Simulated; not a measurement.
trans-RuH2(dmpe)2 (C₁₂H₃₄P₄Ru). Total charge 0; singlet. Geometry PBE-D4/def2-SVP; atoms count from 1.

Cartesian coordinates in Å:
```
C -1.800 -2.912 1.052
C -3.413 -0.558 1.094
C -2.596 -1.675 -1.434
C -1.438 -1.952 -2.392
C -0.726 0.641 -3.448
C 1.288 -1.353 -3.109
C 3.535 0.352 -0.454
C 2.070 2.539 -1.556
C 2.221 2.229 1.305
C 1.813 1.399 2.521
C -1.009 1.920 2.850
C 0.055 -0.629 3.571
P -1.904 -1.237 0.257
P -0.144 -0.604 -2.199
P 1.910 1.228 -0.255
P 0.137 0.613 2.197
Ru 0.000 0.000 0.000
H 0.933 -1.376 0.321
H -0.932 1.376 -0.321
H -2.775 -3.442 1.064
H -1.429 -2.798 2.089
H -1.049 -3.511 0.500
H -4.296 -1.218 0.964
H -3.623 0.445 0.673
H -3.213 -0.444 2.178
H -3.178 -0.790 -1.770
H -3.301 -2.531 -1.362
H -1.772 -2.030 -3.450
H -0.934 -2.907 -2.130
H -0.815 0.214 -4.469
H -1.706 1.033 -3.114
H -0.021 1.494 -3.464
H 0.990 -1.754 -4.100
H 2.071 -0.583 -3.261
H 1.714 -2.161 -2.484
H 4.396 1.051 -0.506
H 3.504 -0.264 -1.374
H 3.660 -0.343 0.399
H 2.981 3.157 -1.418
H 1.168 3.179 -1.519
H 2.116 2.062 -2.556
H 1.587 3.138 1.221
H 3.280 2.563 1.355
H 1.793 1.999 3.457
H 2.524 0.560 2.678
H -0.806 2.177 3.911
H -0.905 2.820 2.214
H -2.054 1.567 2.750
H 0.324 -0.185 4.552
H -0.974 -1.036 3.639
H 0.742 -1.463 3.330
```

In the def2 sets Ru takes a core potential; there is no spin–orbit coupling. Single mean-field runs in def2-TZVP are fitted with def2-universal-jkfit. Another isomer (singlet) lies 0.04 eV lower at PBE0-D4/def2-TZVP; other spin states weren't run for this one.

Q: Estimate the Mulliken populations of the heavy atoms from the PBE0/def2-TZVP orbitals of the program.

A: 
```
atom  charge (e)  d electrons
  C1       -0.43            –
  C2       -0.45            –
  C3       -0.27            –
  C4       -0.27            –
  C5       -0.43            –
  C6       -0.45            –
  C7       -0.43            –
  C8       -0.45            –
  C9       -0.27            –
 C10       -0.27            –
 C11       -0.43            –
 C12       -0.45            –
 P13        0.23            –
 P14        0.23            –
 P15        0.23            –
 P16        0.23            –
Ru17       -0.50         7.04
```
Mulliken values depend strongly on the basis.

Q: And the Mayer bond orders between heavy atoms (over 0.3)?

A: P13–Ru17 0.91 (2.28 Å); P14–Ru17 0.91 (2.28 Å); P15–Ru17 0.91 (2.28 Å); P16–Ru17 0.91 (2.28 Å); C1–P13 0.97 (1.86 Å); C2–P13 0.94 (1.85 Å); C3–C4 1.03 (1.53 Å); C3–P13 0.95 (1.88 Å); C4–P14 0.95 (1.88 Å); C5–P14 0.97 (1.86 Å); C6–P14 0.94 (1.85 Å); C7–P15 0.97 (1.86 Å); C8–P15 0.94 (1.85 Å); C9–C10 1.03 (1.53 Å); C9–P15 0.95 (1.88 Å); C10–P16 0.95 (1.88 Å); C11–P16 0.97 (1.86 Å); C12–P16 0.94 (1.85 Å).
